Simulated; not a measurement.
Results of a calculation; reference values are marked as such.
Species: the rhenium ion Re3+. Configuration: [Xe] 4f14 5d4. Level of theory: Dirac Kohn-Sham, PBE, spin-unpolarised, spherical densities, finite nucleus; open shells fill j = l - 1/2 first; Fermi nuclear charge, rms radius 5.3698 fm (a radial shooting solver on a logarithmic mesh with Libxc functionals).

Normalised radial functions P(r) = r R(r) (large component), r in bohr:

r	5s1/2	5p1/2
0.0007738	0.0560	0.0052
0.001032	0.0697	0.0070
0.001377	0.0862	0.0096
0.001836	0.1053	0.0132
0.002449	0.1268	0.0185
0.003266	0.1497	0.0261
0.004356	0.1717	0.0372
0.00581	0.1890	0.0534
0.007688	0.1954	0.0757
0.01025	0.1829	0.1073
0.01368	0.1410	0.1486
0.01824	0.0613	0.1976
0.02433	-0.0558	0.2461
0.03245	-0.1900	0.2751
0.04328	-0.2906	0.2538
0.05772	-0.2818	0.1478
0.07698	-0.1050	-0.0514
0.1027	0.1987	-0.2821
0.1369	0.4265	-0.3916
0.1827	0.3108	-0.2180
0.2436	-0.1771	0.2111
0.3249	-0.6113	0.5588
0.4334	-0.4455	0.4196
0.578	0.3086	-0.2127
0.7648	1.0036	-0.8589
1.02	1.1474	-1.0996
1.361	0.7768	-0.8588
1.815	0.3305	-0.4438
2.42	0.0846	-0.1479
3.228	0.0117	-0.0291
4.305	0.0007	-0.0029
5.742	0.0000	-0.0001

5s1/2: eigenvalue -114.24 eV, 4 radial nodes at r = 0.0214, 0.0857, 0.222, 0.521 bohr, <r> = 1.03 bohr, 90 % of the charge inside 1.48 bohr. 5p1/2: eigenvalue -84.070 eV, 3 radial nodes at r = 0.0721, 0.214, 0.532 bohr, <r> = 1.13 bohr, 90 % of the charge inside 1.64 bohr.

Run time: the run behind this took 0.17 s of wall time on one thread of Intel Xeon Platinum 8488C. The host was shared with other jobs.
